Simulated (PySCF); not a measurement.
AlF3, triplet, at a GFN2-xTB geometry (such geometries of metal compounds can be far from the true shape) (a higher spin typed on purpose: for a closed-shell molecule this is an excited state).

PySCF was given this input:
```python
from pyscf import gto, scf

mol = gto.M(
    atom='''
Al   -0.366336    0.172595   -0.154901
F    -1.163782   -1.344110    0.290905
F     0.581934    1.618241   -0.536932
F     1.110999   -0.523434    0.469773
''',
    basis='def2-sv(p)',
    charge=0,
    spin=2,
    verbose=4,
)

mf = scf.UHF(mol)
mf.kernel()
```

Task: Give the Mulliken (on the basis functions themselves) charges in atom order at the level HF/def2-SV(P) run with PySCF.

Result: Al1 0.98, F2 -0.55, F3 -0.55, F4 0.13

Task: Estimate the total energy that HF/def2-SV(P) returns for this input.

Result: -539.8815 Eh

Task: Predict the dipole moment from HF/def2-SV(P).

Result: 2.86 D

Task: Give the HOMO energy at the level HF/def2-SV(P).

Result: -7.82 eV

Task: Estimate the <S^2> that HF/def2-SV(P) returns for this input.

Result: 2.007

These values belong to the state on which the SCF converged, which isn't shown to be the lowest.
